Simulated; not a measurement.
The numbers below are computed, except where a source is named.
All-electron atom: Ne III in [He] 2s2 2p4. Code: a radial shooting solver on a logarithmic mesh with Libxc functionals. Model: non-relativistic Kohn-Sham, LDA (Slater exchange, VWN5 correlation), spin-unpolarised, spherical densities, point nucleus.

Normalised radial functions P(r) = r R(r), r in bohr:

r,1s,2s,2p
0.01134,0.6124,0.1565,0.0040
0.01249,0.6664,0.1703,0.0049
0.01385,0.7294,0.1863,0.0059
0.01537,0.7972,0.2035,0.0073
0.01692,0.8641,0.2205,0.0087
0.01878,0.9413,0.2400,0.0106
0.02083,1.0233,0.2607,0.0130
0.02293,1.1031,0.2808,0.0155
0.02545,1.1938,0.3034,0.0189
0.02824,1.2885,0.3269,0.0230
0.03133,1.3865,0.3511,0.0279
0.03449,1.4792,0.3736,0.0332
0.03827,1.5810,0.3980,0.0402
0.04246,1.6830,0.4220,0.0485
0.04674,1.7760,0.4432,0.0576
0.05186,1.8736,0.4645,0.0692
0.05755,1.9659,0.4833,0.0829
0.06335,2.0442,0.4977,0.0977
0.07029,2.1191,0.5091,0.1164
0.07799,2.1808,0.5149,0.1383
0.08654,2.2264,0.5138,0.1637
0.09526,2.2516,0.5055,0.1906
0.1057,2.2580,0.4873,0.2238
0.1173,2.2403,0.4581,0.2615
0.1291,2.2010,0.4203,0.3006
0.1433,2.1323,0.3664,0.3477
0.159,2.0366,0.2982,0.3998
0.175,1.9250,0.2222,0.4521
0.1942,1.7813,0.1257,0.5131
0.2154,1.6172,0.0151,0.5778
0.239,1.4379,-0.1079,0.6453
0.2631,1.2639,-0.2306,0.7090
0.292,1.0728,-0.3702,0.7779
0.324,0.8856,-0.5127,0.8446
0.3566,0.7221,-0.6424,0.9023
0.3957,0.5604,-0.7757,0.9582
0.4391,0.4192,-0.8955,1.0045
0.4833,0.3093,-0.9891,1.0365
0.5363,0.2131,-1.0670,1.0572
0.595,0.1398,-1.1161,1.0614
0.6603,0.0869,-1.1336,1.0479
0.7268,0.0531,-1.1208,1.0194
0.8064,0.0293,-1.0768,0.9714
0.8948,0.0150,-1.0044,0.9072
0.985,0.0075,-0.9168,0.8354
1.093,0.0033,-0.8055,0.7470
1.213,0.0013,-0.6841,0.6512
1.335,0.0005,-0.5699,0.5599
1.481,0.0002,-0.4504,0.4617
1.644,0.0000,-0.3413,0.3682
1.824,0.0000,-0.2471,0.2830
2.007,0.0000,-0.1753,0.2142
2.228,0.0000,-0.1147,0.1516
2.472,0.0000,-0.0706,0.1022
2.721,0.0000,-0.0426,0.0676
3.019,0.0000,-0.0229,0.0408

1s: eigenvalue -875.24 eV, 0 radial nodes, <r> = 0.159 bohr, 90 % of the charge inside 0.284 bohr. 2s: eigenvalue -77.560 eV, 1 radial node at r = 0.218 bohr, <r> = 0.834 bohr, 90 % of the charge inside 1.32 bohr. 2p: eigenvalue -54.960 eV, 0 radial nodes, <r> = 0.811 bohr, 90 % of the charge inside 1.37 bohr.

The calculation behind this took 0.03 s on one thread (processor not recorded).
